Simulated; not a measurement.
Species: Db3+. Configuration: [Rn] 5f14 6d2 (the NIST ground configuration).

All-electron calculation, Dirac Kohn-Sham, RPBE, spin-unpolarised, spherical densities, point nucleus; open shells are shared between the two j in proportion to 2j + 1. Program: a radial shooting solver on a logarithmic mesh with Libxc functionals.

Energy parts (hartree):
| part | energy |
|---|---|
| total | -39792.3283 |
| kinetic | 53909.0450 |
| electron-nucleus | -107462.7740 |
| Hartree | 14380.2795 |
| exchange-correlation | -618.8788 |

Orbitals (lengths in bohr, moments of r in powers of bohr; <r^-3> diverges for s and p1/2; r(max) is where P^2 peaks):
[
 {"orbital": "1s1/2", "occ.": "2", "eigenvalue (hartree)": "-5947.769", "<r^-3>": "-", "<r^2>": "0.0001742", "r(max)": "0.006164", "<r^4>": "9.200e-08"},
 {"orbital": "2s1/2", "occ.": "2", "eigenvalue (hartree)": "-1172.655", "<r^-3>": "-", "<r^2>": "0.002509", "r(max)": "0.03894", "<r^4>": "0.00001157"},
 {"orbital": "2p1/2", "occ.": "2", "eigenvalue (hartree)": "-1134.042", "<r^-3>": "-", "<r^2>": "0.001671", "r(max)": "0.02651", "<r^4>": "6.330e-06"},
 {"orbital": "2p3/2", "occ.": "4", "eigenvalue (hartree)": "-854.9989", "<r^-3>": "57750", "<r^2>": "0.002825", "r(max)": "0.03735", "<r^4>": "0.00001576"},
 {"orbital": "3s1/2", "occ.": "2", "eigenvalue (hartree)": "-308.6990", "<r^-3>": "-", "<r^2>": "0.01643", "r(max)": "0.1112", "<r^4>": "0.0004138"},
 {"orbital": "3p1/2", "occ.": "2", "eigenvalue (hartree)": "-291.4395", "<r^-3>": "-", "<r^2>": "0.01456", "r(max)": "0.1021", "<r^4>": "0.0003427"},
 {"orbital": "3p3/2", "occ.": "4", "eigenvalue (hartree)": "-224.9416", "<r^-3>": "15210", "<r^2>": "0.02056", "r(max)": "0.1232", "<r^4>": "0.0006628"},
 {"orbital": "3d3/2", "occ.": "4", "eigenvalue (hartree)": "-199.6781", "<r^-3>": "2742", "<r^2>": "0.01517", "r(max)": "0.09371", "<r^4>": "0.0004050"},
 {"orbital": "3d5/2", "occ.": "6", "eigenvalue (hartree)": "-187.4854", "<r^-3>": "1928", "<r^2>": "0.01671", "r(max)": "0.09904", "<r^4>": "0.0004824"},
 {"orbital": "4s1/2", "occ.": "2", "eigenvalue (hartree)": "-85.34934", "<r^-3>": "-", "<r^2>": "0.07441", "r(max)": "0.2464", "<r^4>": "0.007921"},
 {"orbital": "4p1/2", "occ.": "2", "eigenvalue (hartree)": "-77.34134", "<r^-3>": "-", "<r^2>": "0.07311", "r(max)": "0.2416", "<r^4>": "0.007825"},
 {"orbital": "4p3/2", "occ.": "4", "eigenvalue (hartree)": "-58.89792", "<r^-3>": "4315", "<r^2>": "0.09802", "r(max)": "0.2809", "<r^4>": "0.01391"},
 {"orbital": "4d3/2", "occ.": "4", "eigenvalue (hartree)": "-46.85873", "<r^-3>": "751.0", "<r^2>": "0.09432", "r(max)": "0.2672", "<r^4>": "0.01356"},
 {"orbital": "4d5/2", "occ.": "6", "eigenvalue (hartree)": "-43.70299", "<r^-3>": "510.8", "<r^2>": "0.1017", "r(max)": "0.2777", "<r^4>": "0.01568"},
 {"orbital": "4f5/2", "occ.": "6", "eigenvalue (hartree)": "-27.84845", "<r^-3>": "135.5", "<r^2>": "0.08961", "r(max)": "0.2296", "<r^4>": "0.01374"},
 {"orbital": "4f7/2", "occ.": "8", "eigenvalue (hartree)": "-26.94732", "<r^-3>": "124.3", "<r^2>": "0.09291", "r(max)": "0.2340", "<r^4>": "0.01471"},
 {"orbital": "5s1/2", "occ.": "2", "eigenvalue (hartree)": "-21.20181", "<r^-3>": "-", "<r^2>": "0.2970", "r(max)": "0.4966", "<r^4>": "0.1229"},
 {"orbital": "5p1/2", "occ.": "2", "eigenvalue (hartree)": "-17.82108", "<r^-3>": "-", "<r^2>": "0.3139", "r(max)": "0.5050", "<r^4>": "0.1394"},
 {"orbital": "5p3/2", "occ.": "4", "eigenvalue (hartree)": "-12.84154", "<r^-3>": "1156", "<r^2>": "0.4207", "r(max)": "0.5816", "<r^4>": "0.2510"},
 {"orbital": "5d3/2", "occ.": "4", "eigenvalue (hartree)": "-8.04405", "<r^-3>": "176.2", "<r^2>": "0.4945", "r(max)": "0.6090", "<r^4>": "0.3639"},
 {"orbital": "5d5/2", "occ.": "6", "eigenvalue (hartree)": "-7.32135", "<r^-3>": "117.1", "<r^2>": "0.5362", "r(max)": "0.6320", "<r^4>": "0.4290"},
 {"orbital": "6s1/2", "occ.": "2", "eigenvalue (hartree)": "-4.06880", "<r^-3>": "-", "<r^2>": "1.373", "r(max)": "1.022", "<r^4>": "2.688"},
 {"orbital": "6p1/2", "occ.": "2", "eigenvalue (hartree)": "-3.00149", "<r^-3>": "-", "<r^2>": "1.656", "r(max)": "1.095", "<r^4>": "4.020"},
 {"orbital": "6p3/2", "occ.": "4", "eigenvalue (hartree)": "-2.15419", "<r^-3>": "182.4", "<r^2>": "2.412", "r(max)": "1.306", "<r^4>": "8.601"},
 {"orbital": "5f5/2", "occ.": "6", "eigenvalue (hartree)": "-1.90719", "<r^-3>": "19.33", "<r^2>": "0.9327", "r(max)": "0.7159", "<r^4>": "1.633"},
 {"orbital": "5f7/2", "occ.": "8", "eigenvalue (hartree)": "-1.78446", "<r^-3>": "17.22", "<r^2>": "0.9895", "r(max)": "0.7309", "<r^4>": "1.860"},
 {"orbital": "6d3/2", "occ.": "0.8", "eigenvalue (hartree)": "-1.03423", "<r^-3>": "15.29", "<r^2>": "4.620", "r(max)": "1.671", "<r^4>": "34.49"},
 {"orbital": "6d5/2", "occ.": "1.2", "eigenvalue (hartree)": "-0.97346", "<r^-3>": "9.709", "<r^2>": "5.134", "r(max)": "1.762", "<r^4>": "42.42"}
]

The highest occupied level is 6d5/2 at -26.489 eV. Summed over all electrons, <r^2> = 50.46 bohr^2, which gives a Langevin (diamagnetic) susceptibility term of -40 x 10^-6 cm^3/mol. The density falls to 0.001 e/bohr^3 at r = 3.62 bohr. For comparison, the ionisation energy in NIST's Atomic Spectra Database is 33 eV (theoretical). In exact Kohn-Sham theory the highest level is minus the ionisation energy, but local and semilocal functionals leave it too shallow, through self-interaction and a potential that decays too fast; potentials with the right tail come closer.

Beside tabulated values, note that spin-unpolarised runs miss the spin-polarisation part of the exchange energy of open shells.

Timing: the run behind this took 0.22 s (wall time) on one thread (processor not recorded).
